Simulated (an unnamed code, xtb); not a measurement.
## Two isomers of C3H9Al

Structure a: `C[CH2][AlH][CH3]`, a singlet. Structure b: `[CH3][Al]([CH3])[CH3]`, a singlet. Both are isolated molecules in the gas phase, relaxed with PBE0-D4/def2-SVP; each stands in its lowest conformer found.

Which of the two would you expect CCSD(T)/def2-SVP + ΔMP2/def2-TZVPP electronic energies to favour?

Structure b; the calculation gives E(b) − E(a) = −14.1 kcal/mol.

How the difference moves with the method:

| level | geometry | E(b) − E(a) (kcal/mol) | departure from the last row (kcal/mol) | job, with rough time for the two |
| --- | --- | --- | --- | --- |
| GFN2-xTB | GFN2-xTB | +5.7 | +19.8 | optimisation |
| HF/STO-3G | GFN2-xTB | −17.5 | −3.4 | single point, 0.22 s |
| r2SCAN-D4/def2-SVP | GFN2-xTB | −15.3 | −1.2 | single point, 3.5 s |
| PBE0-D4/def2-SVP | PBE0-D4/def2-SVP | −12.5 | +1.6 | optimisation, 2.5 min |
| HF/def2-SVP | PBE0-D4/def2-SVP | −11.2 | +2.9 | part of the CCSD(T) run |
| MP2/def2-SVP | PBE0-D4/def2-SVP | −11.7 | +2.4 | part of the CCSD(T) run |
| CCSD(T)/def2-SVP | PBE0-D4/def2-SVP | −10.9 | +3.2 | single point |
| CCSD(T)/def2-SVP + ΔMP2/def2-TZVPP | PBE0-D4/def2-SVP | −14.1 |  | single point, 21 s |

As drawn, b has 1 C–Al, 1 C–H in place of 1 C–C, 1 Al–H.

GFN2-xTB puts the two in the other order. The largest departure from CCSD(T)/def2-SVP + ΔMP2/def2-TZVPP is that of GFN2-xTB, 19.8 kcal/mol. The last row adds to CCSD(T) the change of the MP2 difference between the two basis sets, here −3.2 kcal/mol, a large step that makes the value less sure.

With harmonic frequencies from PBE0-D4/def2-SVP (ideal gas, rigid rotor, one conformer each, 298.15 K, 1 atm): on the last row, ΔE + ΔZPE = −14.4 kcal/mol. A mode under 50 cm⁻¹ makes harmonic enthalpies and free energies unreliable, so none is given.

The correlated steps freeze 8 core orbitals. Programs: unnamed code, xtb 6.7.1; the last row on 2 threads of Arm Neoverse V2 on a shared host.
